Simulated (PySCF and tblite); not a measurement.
Results of a calculation; reference values are marked as such.
C₄H₆Br₂, numbered as in [CH3:1]/[C:2]([Br:3])=[C:4](/[CH3:5])[Br:6].

Geometries GFN2-xTB; weights from PBE0-D3(BJ)/pcSseg-1 energies and GFN2-xTB thermal corrections, with symmetry numbers and mirror pairs. Conformers within 2.5 kcal/mol (GFN2-xTB free energy) were kept, 6 at most. Couplings: B3LYP/6-31G* with pcJ-1 on H (gas phase; spin-dipole term only for pairs with B, N, F, Si or P). Couplings are for ¹H. H–H couplings come out 0.1 to 0.9 Hz lower than with pcJ-1 on all atoms. Run with PySCF (density fitting) and tblite.

```csv
conformer,shape,weight %
1,C2h,100.0
```

(1) Give the couplings in each conformer and the averages at 298.15 K (pairs that fast motion interchanges averaged).

Spin–orbit effects of the heavy atoms on shieldings are missing.

Answers

(1) 
| coupling | pairs | 1 | average (Hz) |
| --- | --- | --- | --- |
| ²J(H1,H1) | 6 | -16.1 | -16.1 |

Cost: the run behind this (12 atoms in its input) took 36 s on one thread of Intel Xeon 6975P-C. The host was shared with other jobs.
